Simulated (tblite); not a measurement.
Calculated harmonic vibrations of the isolated species, GFN2-xTB (tblite), most abundant isotopes, no scaling. The method is semi-empirical: single wavenumbers can be off by several per cent or more. Modes of hydrogen on phosphorus can be 10 to 20 % off. One conformer each. Thermal functions are those of the rigid rotor and harmonic oscillator, without mixing of conformers.

Task: Order these by their zero-point energy, highest first (kcal/mol).
A. `C#C/C=C/C(=O)NC=C`
B. `CC(C)C1CPC1`
C. `CC(C)PC1CC1`
D. `C(Cl)(Cl)(Cl)Cl`
E. `CSC1=NNN=C1`
F. `CCCP(C=C)C`

Result: B (109.6), C (108.3), F (107.7), A (73.8), E (53.7), D (5.1).

```tsv
SMILES	atoms	mass (u)	symmetry number	modes under 300 cm⁻¹	ZPE (kcal/mol)	S translation (cal/(mol K))	S rotation	S vibration	S	Cp
CC(C)C1CPC1	20	116.08	1	5	109.6	40.2	28.4	20.8	89.3	34.1
CC(C)PC1CC1	20	116.08	1	7	108.3	40.2	28.4	25.8	94.4	35.7
C=CP(C)CCC	20	116.08	1	9	107.7	40.2	28.9	31.0	100.1	38.1
C#C/C=C/C(=O)NC=C	16	121.05	1	7	73.8	40.3	29.3	27.9	97.5	37.1
CSc1cn[nH]n1	12	115.02	1	4	53.7	40.2	27.7	16.1	83.9	26.0
ClC(Cl)(Cl)Cl	5	151.88	12	5	5.1	41.0	23.6	11.2	75.7	21.0
```

Entropies and Cp are for 298.15 K and 1 bar.

One of the runs behind this, the GFN2-xTB harmonic vibrations run (20 atoms in its input), took 0.56 s of wall time on one thread of Arm Neoverse V2, with a peak memory of 0.18 GiB. The host was shared with other jobs.
